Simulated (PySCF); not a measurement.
C$_{4}$H$_{5}$Si, charge +1, singlet, at a GFN2-xTB geometry (a state made from the parent by changing its charge). Base run: WB97X/6-31G run with PySCF.

The PySCF input:
```python
from pyscf import gto, scf, dft

mol = gto.Mole()
mol.atom = '''
    C    -0.58722347   -1.34233071   -0.01665540
    C     0.72483866   -1.11555901   -0.21402947
    Si    1.00410649    0.74584399   -0.10262398
    C    -0.82971314    1.03765891    0.22474809
    C    -1.43890374   -0.16266385    0.22373427
    H    -1.03131349   -2.32559879   -0.02655408
    H     1.44215828   -1.89772711   -0.39860849
    H     2.16313959    1.60676650   -0.22108212
    H    -1.34834372    1.96741197    0.38902024
    H    -2.49712141   -0.29530048    0.38717522
'''
mol.basis = '6-31g'
mol.charge = 1
mol.verbose = 4
mol.build()

mf = dft.RKS(mol)
mf.xc = 'wb97x'
mf.kernel()
```

Each row names what was changed in the base input (with any setting that the change needs).

```
change                                     ΔE vs base (µEh)  grid points  electrons on the grid
-----------------------------------------  ----------------  -----------  ---------------------
base                                                    0.0       124696               42.00000
grids.radi_method = gauss_chebyshev                     5.6       120864               42.00000
grids.level = 4                                       -10.7       221896               42.00000
grids.radi_method = delley                             -0.5       131800               42.00000
grids.becke_scheme = stratmann                          1.3       124696               42.00000
small_rho_cutoff = 0                                    0.0       124696               42.00000
grids.prune = dft.gen_grid.treutler_prune               146       109248               42.00000
grids.atom_grid = (50, 194)                             8.4        65824               42.00010
grids.level = 5                                        -7.6       333168               42.00000
grids.prune = off                                      -0.2       200824               42.00000
grids.atom_grid = (150, 974)                           -9.2       803400               42.00000
```
